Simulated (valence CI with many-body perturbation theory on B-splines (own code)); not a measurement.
# Energy levels of Cm83+

Computed by relativistic CI+MBPT: three valence electrons over a frozen Dirac-Fock core [Ne], radial functions for each j: 9 s, 9 p, 8 d, 6 f, 3 g, 1 h, with the one-electron correlation potential Σ1, the two-electron term Σ2, the three-electron term Σ3, Breit, model QED; selected CI, second order for the rest (own B-spline code, finite nucleus).

No measured spectrum was set against this ion. As an estimate, large intervals hold to a few tenths of a per cent, small ones and those within an open d or f shell to about a per cent.

Levels 1 to 33 of 33, with energies above the lowest level, (3s^2 3p1/2) J=1/2. "Leading %" is the weight of the configuration and term that name the level; weights of strongly mixed levels are sums over their largest components and can fall short. In the jj column 3d3/2^4 stands for four electrons in 3d with j = 3/2. Lifetimes count E1, E2, E3, M1 and M2 decay at the calculated energies, and are blank where another channel may lead or the interval is too uncertain; long ones can be off by a factor of two.

| No. | Configuration | Term | J | E (Ry) | Leading % | Lifetime | g | Leading jj |
| --- | --- | --- | --- | --- | --- | --- | --- | --- |
| 1 | 3s²3p | ²P° | 1/2 | 0.00 | 100 |  | 0.630 | 3s^2 3p1/2 (100 %) |
| 2 | 3s3p² | ⁴P | 1/2 | 19.25 | 48 | 12.1 ps | 2.016 | 3s 3p1/2^2 (100 %) |
| 3 | 3s²3p | ²P° | 3/2 | 96.41 | 99 | 46.8 ps | 1.309 | 3s^2 3p3/2 (99 %) |
| 4 | 3s3p² | ⁴P | 3/2 | 112.30 | 86 | 4.95 ps | 1.587 | 3s 3p1/2 3p3/2 (98 %) |
| 5 | 3s3p² | ²D | 5/2 | 114.25 | 64 | 30.6 ps | 1.312 | 3s 3p1/2 3p3/2 (99 %) |
| 6 | 3s3p² | ²D | 3/2 | 115.88 | 37 | 205 fs | 0.963 | 3s 3p1/2 3p3/2 (69 %) |
| 7 | 3s3p² | ²P | 1/2 | 117.37 | 68 | 29.8 fs | 1.292 | 3s 3p1/2 3p3/2 (100 %) |
| 8 | 3s²3d | ²D | 3/2 | 120.96 | 67 | 21.1 fs | 0.839 | 3s^2 3d3/2 (67 %) |
| 9 | 3s3p3d | ⁴F° | 3/2 | 133.62 | 62 | 5.42 ps | 0.631 | 3s 3p1/2 3d3/2 (89 %) |
| 10 | 3p³ | ²P° | 3/2 | 135.58 | 31 | 306 fs | 1.129 | 3p1/2^2 3p3/2 (63 %) |
| 11 | 3s3p3d | ⁴F° | 5/2 | 135.76 | 37 | 17.7 ps | 0.995 | 3s 3p1/2 3d3/2 (100 %) |
| 12 | 3s3p3d | ⁴D° | 1/2 | 138.70 | 53 | 39.5 fs | 0.412 | 3s 3p1/2 3d3/2 (100 %) |
| 13 | 3s²3d | ²D | 5/2 | 139.47 | 99 | 875 fs | 1.179 | 3s^2 3d5/2 (99 %) |
| 14 | 3s3p3d | ⁴D° | 3/2 | 140.01 | 23 | 21.7 fs | 1.255 | 3s 3p1/2 3d3/2 (75 %) |
| 15 | 3s3p3d | ⁴P° | 5/2 | 155.75 | 38 | 910 fs | 1.340 | 3s 3p1/2 3d5/2 (100 %) |
| 16 | 3p²3d | ²D | 3/2 | 156.87 | 43 | 3.53 ps | 0.771 | 3p1/2^2 3d3/2 (99 %) |
| 17 | 3s3p3d | ²F° | 7/2 | 157.38 | 40 | 1.06 ps | 1.217 | 3s 3p1/2 3d5/2 (100 %) |
| 18 | 3s3p3d | ²F° | 5/2 | 158.42 | 50 | 970 fs | 1.024 | 3s 3p1/2 3d5/2 (100 %) |
| 19 | 3s3p3d | ²P° | 3/2 | 158.73 | 39 | 451 fs | 1.113 | 3s 3p1/2 3d5/2 (98 %) |
| 20 | 3p²3d | ²D | 5/2 | 178.61 | 36 | 884 fs | 1.179 | 3p1/2^2 3d5/2 (99 %) |
| 21 | 3s3p² | ⁴P | 5/2 | 209.82 | 64 | 124 fs | 1.433 | 3s 3p3/2^2 (100 %) |
| 22 | 3s3p² | ²S | 1/2 | 213.73 | 67 | 40.9 fs | 1.943 | 3s 3p3/2^2 (99 %) |
| 23 | 3s3p² | ²P | 3/2 | 214.47 | 58 | 20.1 fs | 1.179 | 3s 3p3/2^2 (99 %) |
| 24 | 3p³ | ²D° | 5/2 | 229.91 | 48 | 98.4 fs | 1.190 | 3s 3p3/2 3d3/2 (52 %) |
| 25 | 3p³ | ⁴S° | 3/2 | 230.93 | 41 | 36.3 fs | 1.417 | 3p1/2 3p3/2^2 (75 %) |
| 26 | 3s3p3d | ⁴P° | 1/2 | 232.19 | 70 | 47.6 fs | 1.996 | 3s 3p3/2 3d3/2 (84 %) |
| 27 | 3s3p3d | ⁴D° | 3/2 | 232.36 | 38 | 28.1 fs | 1.237 | 3s 3p3/2 3d3/2 (83 %) |
| 28 | 3p³ | ²P° | 1/2 | 232.91 | 59 | 38.7 fs | 0.773 | 3p1/2 3p3/2^2 (59 %) |
| 29 | 3s3p3d | ²F° | 7/2 | 232.97 | 46 | 54.6 fs | 1.190 | 3s 3p3/2 3d3/2 (99 %) |
| 30 | 3p³ | ²D° | 5/2 | 233.34 | 33 | 25.7 fs | 1.135 | 3s 3p3/2 3d3/2 (65 %) |
| 31 | 3s3p3d | ²D° | 3/2 | 236.21 | 55 | 18.0 fs | 1.003 | 3s 3p3/2 3d3/2 (91 %) |
| 32 | 3s3p3d | ²F° | 5/2 | 237.30 | 51 | 15.1 fs | 0.990 | 3s 3p3/2 3d3/2 (82 %) |
| 33 | 3s3p3d | ²P° | 1/2 | 238.16 | 52 | 14.0 fs | 0.614 | 3s 3p3/2 3d3/2 (75 %) |

The ionisation energy to 3s² ¹S0 of the next ion comes out as 12946 eV (NIST: 12950 ± 190 eV (theoretical)). All 33 levels together are meant to be complete up to 245.66 Ry.

Run time: the run behind this took 24 s of wall time on one thread of Arm Neoverse N1. The host was shared, so the time is rough.
